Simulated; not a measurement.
Values are calculated unless marked as measured or tabulated.
Pa41+, configuration [Kr] 4d10 4f4.

Code: a radial shooting solver on a logarithmic mesh with Libxc functionals. Model: Dirac Kohn-Sham, exchange-only PBE, spin-unpolarised, spherical densities, finite nucleus; open shells fill j = l - 1/2 first; Fermi nuclear charge, rms radius 5.6995 fm.

Energy parts (eV):
| part | energy |
|---|---|
| total | -715199.25 |
| kinetic | 875188.76 |
| electron-nucleus | -1755886.10 |
| Hartree | 176289.48 |
| exchange | -10791.38 |

Orbitals (lengths in bohr, moments of r in powers of bohr; <r^-3> diverges for s and p1/2; r(90%) holds 90 % of the orbital's charge):
1s1/2: occ. 2; eigenvalue (eV) -114319.6; r(90%) 0.0257; small-component weight 1.24e-01
2s1/2: occ. 2; eigenvalue (eV) -22633.35; r(90%) 0.0909; small-component weight 2.92e-02
2p1/2: occ. 2; eigenvalue (eV) -21897.84; r(90%) 0.0788; small-component weight 2.94e-02
2p3/2: occ. 4; eigenvalue (eV) -18271.94; <r^-3> 33960; r(90%) 0.0922; small-component weight 2.49e-02
3s1/2: occ. 2; eigenvalue (eV) -6929.744; r(90%) 0.220; small-component weight 1.01e-02
3p1/2: occ. 2; eigenvalue (eV) -6594.230; r(90%) 0.212; small-component weight 1.00e-02
3p3/2: occ. 4; eigenvalue (eV) -5752.470; <r^-3> 8495; r(90%) 0.236; small-component weight 8.78e-03
3d3/2: occ. 4; eigenvalue (eV) -5216.017; <r^-3> 1506; r(90%) 0.211; small-component weight 8.64e-03
3d5/2: occ. 6; eigenvalue (eV) -5043.915; <r^-3> 1168; r(90%) 0.218; small-component weight 8.32e-03
4s1/2: occ. 2; eigenvalue (eV) -2853.913; r(90%) 0.443; small-component weight 4.03e-03
4p1/2: occ. 2; eigenvalue (eV) -2702.803; r(90%) 0.443; small-component weight 3.95e-03
4p3/2: occ. 4; eigenvalue (eV) -2454.294; <r^-3> 2578; r(90%) 0.483; small-component weight 3.51e-03
4d3/2: occ. 4; eigenvalue (eV) -2214.280; <r^-3> 445.1; r(90%) 0.480; small-component weight 3.34e-03
4d5/2: occ. 6; eigenvalue (eV) -2165.163; <r^-3> 339.3; r(90%) 0.491; small-component weight 3.23e-03
4f5/2: occ. 4; eigenvalue (eV) -1867.061; <r^-3> 89.97; r(90%) 0.464; small-component weight 2.94e-03
4f7/2: occ. 0; eigenvalue (eV) -1852.694; <r^-3> 84.88; r(90%) 0.468; small-component weight 2.90e-03
5s1/2: occ. 0; eigenvalue (eV) -1527.455; r(90%) 0.779; small-component weight 1.91e-03
5p1/2: occ. 0; eigenvalue (eV) -1457.620; r(90%) 0.790; small-component weight 1.86e-03
5p3/2: occ. 0; eigenvalue (eV) -1362.445; <r^-3> 1014; r(90%) 0.843; small-component weight 1.72e-03

The highest occupied level is 4f5/2 at -1867.1 eV. The electron density at the nucleus is 5.715e+06 e/bohr^3. Summed over all electrons, <r^2> = 3.122 bohr^2, which gives a Langevin (diamagnetic) susceptibility term of -2.47 x 10^-6 cm^3/mol. For comparison, the ionisation energy in NIST's Atomic Spectra Database is 1910 eV (theoretical). In exact Kohn-Sham theory the highest level is minus the ionisation energy, but local and semilocal functionals leave it too shallow, through self-interaction and a potential that decays too fast; potentials with the right tail come closer.

Beside tabulated values, note that spin-unpolarised runs miss the spin-polarisation part of the exchange energy of open shells.

Cost: the calculation behind this took 0.12 s on one thread (processor not recorded).
